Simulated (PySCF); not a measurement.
C₇H₉O₂ (charge +1).
SMILES: `COc1ccc(C)[o+]c1`

Method: TDDFT PBE0/def2-SVPD, vertical, gas phase, core orbitals frozen in the response in PySCF 2.14.0, density-fitted response routines. One conformer (not necessarily the lowest) at the GFN2-xTB geometry, without solvent, vibrations or thermal averaging. Torsions of this conformer, `[CH3:1][O:2][c:3]1[cH:4][cH:5][c:6]([CH3:7])[o+:8][cH:9]1`: C1–O2–C3–C4 0°.

```
state  λ (nm)  E (eV)       f  symmetry  main configurations (H = HOMO, L = LUMO)
   S1   305.1    4.06   0.117        A′                                 H→L (97%)
   S2   225.1    5.51   0.067        A′                  H→L+1 (64%), H-1→L (34%)
   S3   221.4    5.60  0.0004         –                               H-2→L (91%)
   S4   207.5    5.97   0.354        A′      H-1→L (60%), H→L+1 (28%), H-3→L (8%)
   S5   192.6    6.44  0.0015         –                               H-4→L (90%)
   S6   173.9    7.13   0.257        A′                H-3→L (72%), H-1→L+1 (18%)
```

Triplets (Tamm–Dancoff): T1 2.48 eV, H→L (97%); T2 4.01 eV, H→L+1 (90%).

The lowest singlet comes at 305 nm (392 kJ/mol) in the ultraviolet; it is of moderate strength; its leading configuration is HOMO→LUMO (97%). The most intense listed level is S4 at 5.97 eV (208 nm, f = 0.354), 1.91 eV above S1. Löwdin shares by element: HOMO carbon 41% or more, oxygen 27% or more (atoms not listed hold the other 32%); LUMO carbon 56% or more, oxygen 18% or more (atoms not listed hold the other 26%). The oscillator strengths of these states sum to 0.797; summed over the whole spectrum of an exact calculation they would give the number of electrons, 66 (Thomas–Reiche–Kuhn). Orbital energies (eV): HOMO-3 -15.14, HOMO-2 -14.18, HOMO-1 -13.86, HOMO -11.87, LUMO -7.23, LUMO+1 -5.58, LUMO+2 -3.25. Weighted by f, the mean energy of these states is 6.03 eV. Symmetry labels in Cs follow from the direction of the transition dipole and are given only for states with f of 0.002 or more. Singlets were solved by full linear response, triplets in the Tamm–Dancoff approximation.

The run took 50 s of wall time on an Arm Neoverse V2 with one thread (shared host), and the process peaked at 1.0 GiB of memory.
